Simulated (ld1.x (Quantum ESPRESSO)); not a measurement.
# Pseudopotential generation for Re: ultrasoft, Wu–Cohen, scalar-relativistic.

rhenium (Re), ultrasoft, made with ld1.x (Quantum ESPRESSO) 7.5 (Wu–Cohen, scalar-relativistic). Core [Kr] 4d10 4f14 5s2, reference 5p6 5d5 6s1 6p0 (charge +1). Waves: 6s (bound): rcut 1.90, rcutus 2.00 bohr; 6s channel at -0.6 Ry: rcut 1.90, rcutus 2.00 bohr; 5p (bound): rcut 1.55, rcutus 1.70 bohr; 6p (bound, empty): rcut 1.55, rcutus 1.70 bohr; 5d (bound): rcut 2.05, rcutus 2.55 bohr; 5d channel at -0.6 Ry: rcut 2.05, rcutus 2.55 bohr. Local part: all-electron potential smoothed inside 1.95 bohr (lloc = -1). Core correction: Bessel-smoothed model core inside 1.35 bohr. Augmentation charge: built from norm-conserving waves at rcut, not smoothed further.

Is a potential produced?

No. ld1.x (Quantum ESPRESSO) 7.5 stopped with "run_pseudo: Errors in PS-KS equation": the pseudo-atom solver did not find the valence states with the expected number of nodes, which is the usual sign of a ghost state. Before that it printed "Warning: n=1, l=0 expected 0 nodes, found 1".

The calculation behind this lasted 0.91 s of wall time on one thread (processor not recorded).
